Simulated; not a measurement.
Reaction (formal exchange of groups at a Ge–O bond): `CC(=O)[O][GeH3]` + `CC([SiH3])=S` → `[SiH3][C](=S)[GeH3]` + `COC(C)=O`

Gas-phase electronic energies from the program, PBE0-D4/def2-TZVP geometries. CBS: MP2 limit from def2 TZ/QZ plus the TZ coupled-cluster correction, frozen cores. DFT in def2-TZVPP. B3LYP here is the variant with VWN-RPA as its local correlation; programs differ in this. For Ge outer-core shells are correlated without core-valence functions, which leaves a few kJ/mol of doubt a bond. Scalar relativity is left out up to krypton.

(1) Is it downhill or uphill in electronic energy at CCSD(T)/CBS, and by how much? (Best estimate.)

(2) What do these levels give: PBE-D4, r2SCAN-D4, PBE0-D4, B3LYP-D4, PBE, B3LYP, HF/def2-TZVPP, MP2/def2-TZVPP, SCS-MP2/def2-TZVPP, HF/def2-QZVPP, SCS-MP2/def2-QZVPP, HF/CBS(def2)? (Best estimate.)

Largest T1 diagnostic among the species: 0.016.

Answers

(1) The program gave: Uphill: ΔE = +1.10 eV.

(2) Computed: PBE-D4 1.10, r2SCAN-D4 1.17, PBE0-D4 1.12, B3LYP-D4 1.12, PBE 1.09, B3LYP 1.12, HF/def2-TZVPP 1.20, MP2/def2-TZVPP 1.16, SCS-MP2/def2-TZVPP 1.14, HF/def2-QZVPP 1.21, SCS-MP2/def2-QZVPP 1.14, HF/CBS(def2) 1.21 eV.

In def2-TZVPP, CCSD(T) changes the Hartree–Fock value by −0.09 eV (the triples alone add −0.01 eV) and MP2 changes it by −0.04 eV.

Wall-clock times of runs on species here (10 to 11 atoms): PBE-D4/def2-TZVPP single point (4 runs), 2.2 to 6 s each; PBE0-D4/def2-TZVP vibrational analysis (3 runs), 2.2 to 3.8 min each. They ran on 2 to 4 threads of Arm Neoverse V1 or Intel Xeon Platinum 8259CL. The hosts were shared, and the program was a development build.
